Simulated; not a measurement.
cis-Zr(NHMe2)2Cl4 (C₄H₁₄Cl₄N₂Zr). Charge 0, multiplicity 1. Geometry r2SCAN-D4/def2-SVP.

```xyz
25

Zr   -0.2682    1.6317   -0.4108
N     1.4759   -0.1386   -0.6314
C     2.0322   -0.8081    0.5532
C     2.5633    0.2704   -1.5461
H     0.9120   -0.8155   -1.1552
H     1.2303   -1.2279    1.1776
H     2.5821   -0.0784    1.1625
H     2.7141   -1.6284    0.2646
H     3.2160   -0.5880   -1.7866
H     2.1315    0.6727   -2.4714
H     3.1633    1.0580   -1.0705
Cl   -2.2522    2.9233   -0.2344
N    -1.4069   -0.2726    0.7233
C    -1.6872   -1.5185   -0.0049
C    -2.5995    0.1557    1.4850
H    -0.6832   -0.4595    1.4247
H    -0.7746   -1.9082   -0.4780
H    -2.4150   -1.3197   -0.8031
H    -2.0918   -2.2936    0.6708
H    -2.9603   -0.6596    2.1375
H    -2.3478    1.0308    2.0977
H    -3.3971    0.4383    0.7848
Cl    1.2170    3.2557   -1.3022
Cl   -0.8838    0.4883   -2.4735
Cl    0.5298    1.7914    1.8866
```

In the def2 sets Zr takes a core potential; there is no spin–orbit coupling.

Question: Estimate the orbital energies around the gap (eV) with PBE-D4/def2-SVP, PBE-D4/def2-TZVP, BLYP-D4/def2-TZVP, r2SCAN-D4/def2-TZVP, BHLYP-D4/def2-TZVP.

Answer: 
| orbital | PBE-D4/def2-SVP | PBE-D4/def2-TZVP | BLYP-D4/def2-TZVP | r2SCAN-D4/def2-TZVP | BHLYP-D4/def2-TZVP |
| --- | --- | --- | --- | --- | --- |
| HOMO−9 | -7.92 | -8.05 | -7.86 | -8.42 | -10.76 |
| HOMO−8 | -7.78 | -7.91 | -7.72 | -8.27 | -10.57 |
| HOMO−7 | -7.70 | -7.83 | -7.63 | -8.22 | -10.49 |
| HOMO−6 | -7.53 | -7.63 | -7.49 | -7.99 | -10.45 |
| HOMO−5 | -7.47 | -7.59 | -7.44 | -7.95 | -10.37 |
| HOMO−4 | -7.06 | -7.17 | -7.02 | -7.53 | -9.82 |
| HOMO−3 | -7.03 | -7.17 | -7.00 | -7.53 | -9.79 |
| HOMO−2 | -6.92 | -7.07 | -6.89 | -7.42 | -9.61 |
| HOMO−1 | -6.86 | -7.01 | -6.83 | -7.37 | -9.56 |
| HOMO | -6.82 | -6.98 | -6.80 | -7.34 | -9.52 |
| LUMO | -2.52 | -2.69 | -2.55 | -2.61 | -0.94 |
| LUMO+1 | -2.37 | -2.58 | -2.43 | -2.48 | -0.83 |
| LUMO+2 | -2.27 | -2.46 | -2.32 | -2.37 | -0.75 |
| LUMO+3 | -0.58 | -0.89 | -0.84 | -0.42 | 0.50 |
| LUMO+4 | -0.06 | -0.40 | -0.30 | -0.26 | 1.26 |
| LUMO+5 | 0.03 | -0.32 | -0.21 | -0.14 | 1.36 |

Wall times with 25 atoms in the input: PBE-D4/def2-SVP single point, 7.5 s; PBE-D4/def2-TZVP single point, 14 s; BLYP-D4/def2-TZVP single point, 16 s; r2SCAN-D4/def2-TZVP single point, 30 s; BHLYP-D4/def2-TZVP single point, 41 s. They ran on 6 threads of Intel Xeon at 2.5 GHz. Launch command: `dft run in.yaml --threads 6 --pin off --events-out ev --progress --plain --max-ram 7833MiB`. Each time covers all that its run computed. The hosts were shared with other jobs. The program was a development build.
